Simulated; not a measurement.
`[F][SnH2][SH]`. Total charge 0; spin multiplicity 1. Sn: def2 effective core potential.

| atom | x (Å) | y (Å) | z (Å) |
| --- | --- | --- | --- |
| F1 | -1.6809 | -0.8765 | 0.7223 |
| Sn2 | 0.1125 | -0.5500 | 0.1075 |
| S3 | 0.5184 | 1.7863 | 0.3094 |
| H4 | 1.1151 | -1.3816 | 1.1942 |
| H5 | 0.0838 | -1.0568 | -1.5137 |
| H6 | -0.1488 | 2.0786 | -0.8196 |

(1) List the harmonic frequencies (cm⁻¹, unscaled) at PBE0-D4/def2-TZVP. (Estimate.)

(2) Is this a minimum?

(3) Give the ideal-gas thermochemistry at 298.15 K and 1 bar (rigid rotor, harmonic oscillator; point group C1, symmetry number 1).

(4) And at 400, 500, 600, 800 and 1000 K?

(5) Rotational constants (cm⁻¹)?

Results:

(1) Computed: 136, 161, 370, 389, 525, 605, 645, 671, 730, 1972, 1993, 2714.

(2) Yes, all 12 modes are real.

(3) Zero-point energy 65.3 kJ/mol; H(298) − E = 82.2 kJ/mol; entropy 322.4 J/(mol·K), of which translation 173.1, rotation 109.5, vibration 39.8; G(298) − E = -13.9 kJ/mol.

(4) 
```csv
T (K),H − E (kJ/mol),S (J/mol/K),G − E (kJ/mol)
400,91.1,348.0,-48.1
500,100.6,369.2,-84.0
600,110.7,387.6,-121.8
800,132.2,418.5,-202.6
1000,155.0,443.8,-288.9
```

(5) 0.302, 0.09191, 0.07417.

Wall times of runs on this molecule (6 atoms): PBE0-D4/def2-TZVP relaxation, 18 s; PBE0-D4/def2-TZVP vibrational analysis, 50 s. They ran on 2 threads of AMD EPYC 7R13. The hosts were shared, so the times are rough. The program was a development build.
